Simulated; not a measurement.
The same group exchange along the group B, Al, Ga, In.

Program: an electronic-structure code. Geometries: PBE0-D4/def2-TZVP. ΔE: electronic, gas phase. CBS: MP2 limit from def2 TZ/QZ plus the TZ coupled-cluster correction, frozen cores. This one scheme is used for every species. def2 core potentials past Kr. For Ga, In outer-core shells are correlated without core-valence functions, which leaves a few kJ/mol of doubt a bond. Scalar relativity is left out up to krypton. Each species was taken in one conformer, which may not be the lowest.

| reaction | CCSD(T)/CBS(def2) (kJ/mol) |
| --- | --- |
| `BCl` + `CC(Cl)=C(O)O` → `ClBCl` + `CC=C(O)O` | -156 |
| `[AlH2][Cl]` + `CC(Cl)=C(O)O` → `[Cl][AlH][Cl]` + `CC=C(O)O` | ? |
| `[Cl][GaH2]` + `CC(Cl)=C(O)O` → `[Cl][GaH][Cl]` + `CC=C(O)O` | -187 |
| `[Cl][InH2]` + `CC(Cl)=C(O)O` → `[Cl][InH][Cl]` + `CC=C(O)O` | -185 |

(1) Fill in the missing values. (Estimate.)

Largest T1 diagnostic: 0.014, for `[Cl][InH2]`.

## Answers

(1) The program gave: `[AlH2][Cl]` + `CC(Cl)=C(O)O` → `[Cl][AlH][Cl]` + `CC=C(O)O`: -232.4 kJ/mol.

Wall times of runs on species here: PBE0-D4/def2-TZVP vibrational analysis (10 runs), 2.9 s to 2.6 min each. They ran on 2 to 4 threads of various AMD EPYC and Arm Neoverse processors (where recorded). Some shared hosts; development build.
